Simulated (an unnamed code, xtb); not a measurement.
One start, two levels: H3O4Si (intended: SMILES [O][Si](O)(O)O), reference geometry (rough xTB geometry).

```xyz
8

O     -0.4619    -0.0765     1.7077
Si    -0.1004    -0.1044     0.1620
O      0.8575    -1.2864    -0.3781
O     -1.2674     0.1190    -0.9330
O      0.8056     1.2851     0.3188
H      0.5041    -1.9495    -0.9632
H     -1.9299     0.7853    -0.7729
H      1.5924     1.2276     0.8587
```
Charge 0, spin multiplicity 2.

With GFN2-xTB (xtb) the first stationary point (minimum) lies 0.30 kcal/mol below the start; the intended bonds are there; point group C1.

What does PBE0/def2-TZVP, unrestricted as run in the unnamed code give from the same start?

The same connectivity: the first stationary point (minimum) lies 4.80 kcal/mol below the start; the intended bonds are there; point group C1.
Bonds (Å): O1–Si2 1.656, Si2–O3 1.622, Si2–O4 1.624, Si2–O5 1.631, O3–H6 0.959, O4–H7 0.958, O5–H8 0.959; angles (°): O1–Si2–O3 107.0, O1–Si2–O4 116.5, O1–Si2–O5 102.2, O3–Si2–O4 106.6, O3–Si2–O5 116.6, O4–Si2–O5 108.2, Si2–O3–H6 116.9, Si2–O4–H7 118.2, Si2–O5–H8 117.7. GFN2-xTB: This xTB method has no spin polarisation; the multiplicity only sets the occupations.
PBE0: <S²> = 0.75. Bonds are judged by distance (1.2 times the sum of covalent radii, 1.32 for bridging hydrogen, 1.5 where pieces are held stiffly; atoms across a flat four-ring of two O, N, S or halogen bridges, and doubly bridged s-block atoms, are not joined).
